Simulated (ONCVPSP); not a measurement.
## Pseudopotential generation for Ce (Z = 58): ONCV, PBE, scalar-relativistic.

ONCVPSP 4.0.1 input, shortened (lines: element, Z, core and valence counts, functional; n l f; lmax; l rc ep ncon nbas qcut; lloc lpopt rc5 dvloc0; l nproj debl; icmod fcfact rcfact), PBE, scalar-relativistic:

```
  Ce 58.00   10    4        4      upf
    1    0    2.00
    2    0    2.00
    2    1    6.00
    3    0    2.00
    3    1    6.00
    3    2   10.00
    4    0    2.00
    4    1    6.00
    4    2   10.00
    5    0    2.00
    4    3    1.00
    5    1    6.00
    5    2    1.00
    6    0    2.00
    3
    0    3.40    0.00    4    9    1.80
    1    1.90    0.00    5    8    4.30
    2    2.55    0.00    4    8    3.40
    3    1.80    0.00    4    9    9.20
    4    5    1.15    0.00
    0    2    2.40
    1    1    1.10
    2    3    1.90
    3    2    2.00
    1    0.45    0.00
```

**Question.** Does the generator finish with these settings?

**Answer.** Yes, a potential is produced and its reference levels are reproduced.

**Question.** Estimate the cutoffs (Ha) at which the residual kinetic energy of the hardest occupied pseudo-wave falls to 1 and 0.1 mHa per electron.

**Answer.** 41 Ha and 52 Ha.

**Question.** What does a ghost test show?

**Answer.** Ghosts flagged at negative energy: s at -200.5 eV, p at -32.0 eV; GHOST(+) flagged for s at 13.4 eV, d at 240.0 eV. A true bound ghost makes a file unfit for plane-wave use.

Its largest configuration-test error is -16 meV (4f1 5p6 5d1 6s0). 1 of 4 tests not solved or not reliable.

Time and hardware: the ONCVPSP run behind this took 7.6 s of wall time on one thread (processor not recorded).
